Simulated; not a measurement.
Results of a calculation; reference values are marked as such.
Po58+, 26 electrons, occupied as [Ar] 3d8 (the NIST ground configuration).

Code: a radial shooting solver on a logarithmic mesh with Libxc functionals. Model: scalar-relativistic Kohn-Sham, PBEsol, spin-polarised, spherical densities, finite nucleus; open shells are filled with parallel spins first (spin-orbit coupling, left out, can overturn this in heavy ions); Fermi nuclear charge, rms radius 5.5628 fm.

Energy parts (eV):
| part | energy |
|---|---|
| total | -522613.15 |
| kinetic | 603822.69 |
| electron-nucleus | -1197948.98 |
| Hartree | 78549.40 |
| exchange-correlation | -7036.26 |

Orbitals (lengths in bohr, moments of r in powers of bohr):
\begin{tabular}{lrrrr}
orbital & occ. & eigenvalue (eV) & <r^4> & <1/r> \\ \hline
1s up & 1 & -96874.50 & 3.136e-07 & 105.2 \\
1s down & 1 & -96874.29 & 3.136e-07 & 105.2 \\
2s up & 1 & -20436.38 & 0.00004409 & 24.80 \\
2s down & 1 & -20426.42 & 0.00004404 & 24.81 \\
2p up & 3 & -17981.99 & 0.00003693 & 21.61 \\
2p down & 3 & -17973.71 & 0.00003687 & 21.61 \\
3s up & 1 & -7434.905 & 0.001397 & 9.482 \\
3s down & 1 & -7423.454 & 0.001400 & 9.473 \\
3p up & 3 & -6727.043 & 0.001511 & 8.571 \\
3p down & 3 & -6715.718 & 0.001516 & 8.562 \\
3d up & 5 & -6080.331 & 0.001083 & 8.030 \\
3d down & 3 & -6066.250 & 0.001088 & 8.024 \\
\end{tabular}

The highest occupied level is 3d down at -6066.2 eV. The density falls to 0.001 e/bohr^3 at r = 0.55 bohr. The spin density at the nucleus is -71.1 e/bohr^3 (1s -12.8, 2s -164.8, 3s 106.4). The electron density at the nucleus is 3.461e+06 e/bohr^3 (large components only).

Time and hardware: the run behind this took 0.14 s of wall time on one thread (processor not recorded).
